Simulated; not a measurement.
Values are calculated unless marked as measured or tabulated.
The mean radii <r> (bohr) of the occupied orbitals of an atom or ion are listed with their occupations. Code: a radial shooting solver on a logarithmic mesh with Libxc functionals. Model: scalar-relativistic Kohn-Sham, RPBE, spin-polarised, spherical densities, finite nucleus; Fermi nuclear charge, rms radius of each element as measured or else 0.836 A^(1/3) + 0.57 fm.

orbital  occ.      <r>
1s up       1  0.01016
1s down     1  0.01016
2s up       1  0.04262
2s down     1  0.04262
2p up       3  0.04255
2p down     3  0.04255
3s up       1   0.1111
3s down     1   0.1111
3p up       3   0.1202
3p down     3   0.1202
3d up       5   0.1107
3d down     5   0.1107
4s up       1   0.2371
4s down     1   0.2371
4p up       3   0.2647
4p down     3   0.2647
4d up       5   0.2733
4d down     5   0.2733
4f up       7   0.2601
4f down     7   0.2601
5s up       1   0.4700
5s down     1   0.4700
5p up       3   0.5419
5p down     3   0.5419
5d up       5   0.6136
5d down     5   0.6136
6s up       1   0.9754
6s down     1   0.9743
5f up       7   0.7523
5f down     7   0.7514
6p up       3    1.232
6p down     3    1.228
7s up       1    2.634
6d up       5    1.942
6d down     4    1.943

Name the element and its charge. Open shells, if any, are filled with parallel spins first.

Answer. Z = 110, darmstadtium, charge 0: Ds in [Rn] 5f14 6d9 7s1. The 1s radius gives Z: for a bare nucleus <r> = (2 gamma + 1)/(2Z) with gamma = sqrt(1 - (Z/c)^2), 0.009967 bohr for Z = 110, and screening makes it slightly larger (0.01016 here). The occupations add up to 110, and the charge is Z minus that.

The calculation behind this needed 0.51 s on one thread of Arm Neoverse N1. The host was shared with other jobs, which can slow a run.
